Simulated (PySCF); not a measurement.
Several orderings of computed values.

Species are written as SMILES; each is one conformer at its optimised geometry, gas phase, non-relativistic unless stated. Electronic properties by PySCF.

The conformers computed, where there is a choice (atom-mapped SMILES and torsion angles):
- `[CH3:1][c:2]1[cH:3][cH:4][cH:5][c:6]([P@@H:7]([CH3:8])=[S:9])[cH:10]1`: C5–C6–P7–C8 67°
- `[CH3:1][O:2][C:3]([SiH3:4])([SiH3:5])[C:6]([F:7])([F:8])[F:9]`: C1–O2–C3–Si4 -176°, O2–C3–C6–F7 -45°
- `[CH3:1][C:2](=[O:3])[c:4]1[cH:5][cH:6][cH:7][n:8][n:9]1`: C1–C2–C4–C5 180°
- `[O:1]=[C:2]([Cl:3])[C:4]([F:5])([F:6])[F:7]`: O1–C2–C4–F5 -120°
- `[CH:1]#[C:2][C@:3]([CH3:4])([CH2:5][CH:6]=[CH2:7])[NH:8][SiH3:9]`: C2–C3–C5–C6 -62°, C3–C5–C6–C7 -106°, C2–C3–N8–Si9 -162°
- `[CH:1]#[C:2][C@:3]([CH3:4])([NH:5][SiH3:6])[CH:7]1[CH2:8][CH2:9]1`: C2–C3–N5–Si6 132°, C2–C3–C7–C8 89°
- `[CH3:1][O:2][c:3]1[pH:4][cH:5][c:6]([CH3:7])[c:8]1[CH3:9]`: C1–O2–C3–P4 -10°
- `[CH3:1][O:2][c:3]1[cH:4][c:5]([CH3:6])[pH:7][c:8]1[CH3:9]`: C1–O2–C3–C4 1°
- `[H]/[N:9]=[CH:8]\[C:5]([SiH2:4][C:3]#[C:2][CH3:1])([CH3:6])[CH3:7]`: C3–Si4–C5–C6 62°, Si4–C5–C8–N9 -99°
- `[H]/[N:1]=[C:2]1\[CH:3]=[CH:4][CH2:5][C@H:6]1[CH2:7][CH2:8][SiH3:9]`: C5–C6–C7–C8 -174°, C6–C7–C8–Si9 -173°
- `[CH2:1]=[CH:2][C:3]#[C:4][C@@H:5]1[CH2:6][C@@H:7]1[C:8](=[CH2:9])[O-:10]`: C6–C7–C8–C9 -31°

The conformers of `C=CC1=C[P@@](C)(=O)CC1` and `C=CP1CCC(=O)CC1` aren't listed.

(1) Rank by HOMO energy, highest first (PBE0/pcSseg-1 at GFN2-xTB geometries).
A. `C=CC1=C[P@@](C)(=O)CC1`
B. `C#C[C@](C)(CC=C)N[SiH3]`
C. `COC([SiH3])([SiH3])C(F)(F)F`
D. `Cc1cccc([P@@H](C)=S)c1`
E. `C=CP1CCC(=O)CC1`
F. `O=C(Cl)C(F)(F)F`
G. `n1nc(C(C)=O)ccc1`

(2) By how much do the two ends of that ranking differ?

(3) Rank by HOMO–LUMO gap, lowest first (PBE0/pcSseg-1 at GFN2-xTB geometries).
A. `Cc1cccc([P@@H](C)=S)c1`
B. `COc1cc(C)[pH]c1C`
C. `C#C[C@](C)(CC=C)N[SiH3]`
D. `COc1[pH]cc(C)c1C`
E. `C#C[C@](C)(N[SiH3])C1CC1`
F. `C=CP1CCC(=O)CC1`

(4) Rank by dipole moment, highest first (PBE0/pcSseg-1 at GFN2-xTB geometries).
A. `CC(=O)c1cccnn1`
B. `COC([SiH3])([SiH3])C(F)(F)F`
C. `C#C[C@](C)(N[SiH3])C1CC1`
D. `[H]/N=C1\C=CC[C@H]1CC[SiH3]`
E. `COC1=C(C)C(C)=CP1`
F. `COC1=C(C)PC(C)=C1`
G. `[H]/N=C\C(C)(C)[SiH2]C#CC`
H. `Cc1cccc([P@@H](C)=S)c1`

(5) Rank by smallest rotational constant, highest first (GFN2-xTB).
A. `C=CC#C[C@@H]1C[C@@H]1C(=C)[O-]`
B. `O=C(Cl)C(F)(F)F`
C. `c1c(C)cc([P@H](=S)C)cc1`
D. `CC(=O)C1=CC=CN=N1`
E. `c1(C)c(c[pH]c1OC)C`
F. `C#C[C@](C)(CC=C)N[SiH3]`

## Answers

(1) D (-6.50 eV), E (-6.67 eV), B (-6.89 eV), G (-7.04 eV), A (-7.17 eV), C (-7.85 eV), F (-9.68 eV).

(2) By 3.18 eV, between `Cc1cccc([P@@H](C)=S)c1` and `O=C(Cl)C(F)(F)F`.

(3) B (4.89 eV), D (5.13 eV), A (5.50 eV), F (6.18 eV), C (7.08 eV), E (7.59 eV).

(4) H (4.60 D), G (4.09 D), D (3.00 D), A (2.58 D), F (2.16 D), B (1.82 D), E (0.77 D), C (0.57 D).

(5) B (1.476 GHz), D (0.980 GHz), F (0.839 GHz), E (0.777 GHz), A (0.579 GHz), C (0.496 GHz).

Timing: 13 timed runs behind this (PBE0/pcSseg-1 NMR shielding; inputs of 7 to 22 atoms) needed 9.9 s to 4 min of wall time each (median 69 s), on one thread of various AMD EPYC, Arm Neoverse and Intel Xeon processors (where recorded). Some hosts were shared with other jobs, which can slow a run.
